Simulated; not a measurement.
Species: Cm LXXIX. Configuration: [Ar]. Calculated with a radial shooting solver on a logarithmic mesh with Libxc functionals: scalar-relativistic Kohn-Sham, LB94 model potential, spin-polarised, spherical densities, finite nucleus; Fermi nuclear charge, rms radius 5.8153 fm.

Unscreened Slater integrals over Kohn-Sham orbitals (hartree). They are taken over the spin-up orbitals.

F0(3p,3p): 6.7093
F2(3p,3p): 3.3294
F0(3p,3s): 6.7601
G1(3p,3s): 4.3961
F0(3p,2p): 8.9016
F2(3p,2p): 2.3025
G0(3p,2p): 0.93663
G2(3p,2p): 1.0354
F0(3p,2s): 8.7531
G1(3p,2s): 0.75069
F0(3s,3s): 6.8288
F0(3s,2p): 8.9002
G1(3s,2p): 0.95310
F0(3s,2s): 8.8202
G0(3s,2s): 0.77816
F0(2p,2p): 18.207
F2(2p,2p): 8.5397
F0(2p,2s): 17.453
G1(2p,2s): 10.212
F0(2s,2s): 17.036

Run time: the calculation behind this took 0.11 s of wall time on one thread (processor not recorded).
